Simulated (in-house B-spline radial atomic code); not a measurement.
Radial electron density of the rutherfordium ion Rf⁶⁰⁺, [Kr] 4d8. Computed with a radial B-spline atomic code at the basis-set limit: Dirac-Hartree-Fock, average of configuration, Fermi nucleus of rms radius 5.95324 fm.

Columns: r (bohr), 4πr²n(r) (electrons per bohr), bar.

```
0.000192    5.397 #
 0.00023    7.031 #
0.000276      9.1 ##
0.000331    11.67 ##
0.000397    14.87 ###
0.000475    18.77 ####
 0.00057    23.62 #####
0.000683    29.48 ######
0.000818    36.54 ########
 0.00098    44.99 ##########
 0.00117    54.74 ############
 0.00141    66.67 ##############
 0.00169    79.89 #################
 0.00202    94.33 ####################
 0.00242      110 #######################
  0.0029    126.3 ###########################
 0.00348    142.2 ##############################
 0.00417    156.3 #################################
   0.005    167.4 ####################################
 0.00599      174 #####################################
 0.00718    175.1 #####################################
  0.0086      171 ####################################
  0.0103      163 ###################################
  0.0123    154.6 #################################
  0.0148      150 ################################
  0.0177    153.6 #################################
  0.0213    167.3 ####################################
  0.0255    186.5 ########################################
  0.0305    202.7 ###########################################
  0.0366    206.5 ############################################
  0.0438    194.5 #########################################
  0.0525    175.7 #####################################
  0.0629    167.2 ####################################
  0.0754    178.1 ######################################
  0.0904    194.8 ##########################################
   0.108    189.1 ########################################
    0.13      149 ################################
   0.156    102.3 ######################
   0.186    83.77 ##################
   0.223    89.21 ###################
   0.268    85.35 ##################
   0.321    57.57 ############
   0.385    25.06 #####
   0.461    6.755 #
   0.552    1.048 
   0.662  0.08352 
   0.793 0.003153 
    0.95 4.862e-05
```

On this grid the curve has 4 maxima, near 0.00718, 0.0366, 0.0904, 0.223 bohr.

The 4d5/2 radial function P(r) = rR(r), positive near the nucleus, with its small component Q(r) (sign convention: Q ≈ (P' + κP/r)/2c):

```json
{"r (bohr)": "0.00348", "P": "0.002318", "Q": "-0.0002955"}
{"r (bohr)": "0.005", "P": "0.006304", "Q": "-0.0008012"}
{"r (bohr)": "0.00718", "P": "0.01674", "Q": "-0.00212"}
{"r (bohr)": "0.0103", "P": "0.04294", "Q": "-0.005417"}
{"r (bohr)": "0.0148", "P": "0.1057", "Q": "-0.01329"}
{"r (bohr)": "0.0213", "P": "0.2443", "Q": "-0.03067"}
{"r (bohr)": "0.0305", "P": "0.5078", "Q": "-0.06393"}
{"r (bohr)": "0.0438", "P": "0.9223", "Q": "-0.1178"}
{"r (bohr)": "0.0629", "P": "1.345", "Q": "-0.1802"}
{"r (bohr)": "0.0904", "P": "1.321", "Q": "-0.2077"}
{"r (bohr)": "0.13", "P": "0.2936", "Q": "-0.1435"}
{"r (bohr)": "0.186", "P": "-1.405", "Q": "-0.002669"}
{"r (bohr)": "0.268", "P": "-2.213", "Q": "0.09571"}
{"r (bohr)": "0.385", "P": "-1.329", "Q": "0.07138"}
{"r (bohr)": "0.552", "P": "-0.301", "Q": "0.01738"}
{"r (bohr)": "0.793", "P": "-0.01835", "Q": "0.001096"}
```

A run of the calculation behind this took 0.74 s of wall time on one thread (processor not recorded).
